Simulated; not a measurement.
(1) Predict a relaxed structure of trans-[TiBr2(acac)2]- (C10H14Br2O4Ti⁻), charge -1, doublet, at r2SCAN-D4/def2-SVP.

Results:

(1) 
```csv
atom,x (Å),y (Å),z (Å)
Br1,2.0346,-1.0886,1.0673
Br2,-2.1075,1.1207,-1.1019
C3,0.1489,2.2367,1.9741
C4,0.7449,3.5907,2.2565
C5,-0.6682,1.5972,2.9253
C6,-1.2444,0.3333,2.6973
C7,-2.1155,-0.3156,3.7404
C8,-0.1606,-2.2316,-1.9822
C9,-0.7265,-3.6009,-2.2518
C10,0.6853,-1.6054,-2.9169
C11,1.2322,-0.3264,-2.7013
C12,2.1317,0.3097,-3.7282
O13,0.4369,1.7324,0.8396
O14,-1.0763,-0.3344,1.6247
O15,-0.4982,-1.7031,-0.8726
O16,1.0142,0.3659,-1.6537
Ti17,-0.0385,0.0178,-0.0187
H18,0.4582,3.9842,3.2419
H19,1.8435,3.5207,2.1960
H20,0.4253,4.2965,1.4724
H21,-0.8646,2.1014,3.8740
H22,-2.2292,0.3013,4.6429
H23,-1.6820,-1.2911,4.0159
H24,-3.1087,-0.5175,3.3067
H25,-0.4132,-4.0065,-3.2241
H26,-0.4082,-4.2870,-1.4497
H27,-1.8270,-3.5509,-2.2125
H28,0.9239,-2.1300,-3.8446
H29,2.2848,-0.3261,-4.6115
H30,3.1066,0.5328,-3.2643
H31,1.6978,1.2737,-4.0409
```
The metal has 6 neighbours: Br 2.59 Å, Br 2.58 Å, O 1.98 Å, O 1.98 Å, O 1.98 Å, O 1.98 Å. This is one stationary point.

Timing: the r2SCAN-D4/def2-SVP relaxation behind this (31 atoms in its input) took 23 s of wall time on one NVIDIA H100 GPU, with 4 threads of AMD EPYC 7R13. The host and GPU were shared, so the time is rough. The program was a development build.
